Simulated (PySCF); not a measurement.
Cl$_{2}$Hg, charge +1, doublet, at a GFN2-xTB geometry (such geometries of metal compounds can be far from the true shape) (a state made from the parent by changing its charge; the spin is typed, not shown lowest) (core potentials on Hg). Base run: HF/def2-SVP (PySCF).

PySCF was given this input:
```python
from pyscf import gto, scf

mol = gto.Mole()
mol.atom = '''
    Hg    0.00000000    0.00000000    0.00000000
    Cl   -0.00000000   -0.00000000   -2.41313779
    Cl    0.00000000    0.00000000    2.41313779
'''
mol.basis = 'def2-svp'
mol.ecp = {'Hg': 'def2-svp'}
mol.charge = 1
mol.spin = 1
mol.verbose = 4
mol.build()

mf = scf.UHF(mol)
mf.kernel()
mf.analyze()
```

Each row names what was changed in the base input (with any setting that the change needs).

```csv
change,ΔE vs base (eV),<S^2>,SCF cycles
base,0.00,0.790,12
charge = 2; multiplicity = 3; reference = restricted open-shell,18.07,2.000,11
charge = 0; multiplicity = 1,-11.16,0.000,10
charge = 2; multiplicity = 3,17.73,2.056,12
charge = 3; multiplicity = 2,43.94,0.767,14
charge = 1; multiplicity = 4; reference = restricted open-shell,5.53,3.750,11
charge = 1; multiplicity = 6,10.65,8.777,22
charge = 1; multiplicity = 4,5.17,3.800,12
reference = restricted open-shell,0.21,0.750,11
charge = 2; multiplicity = 1,19.18,0.000,10
```

Open shells are given as the SCF converged; they aren't shown to be the lowest states, and a large step between rows can be another state.

All states are at the same geometry, so the differences are vertical. Another spin state of an ion may lie lower. Anions depend strongly on diffuse functions, and one that lies above the neutral species isn't bound at this level. A row whose <S^2> is well above S(S+1) is a mixture of spin states.
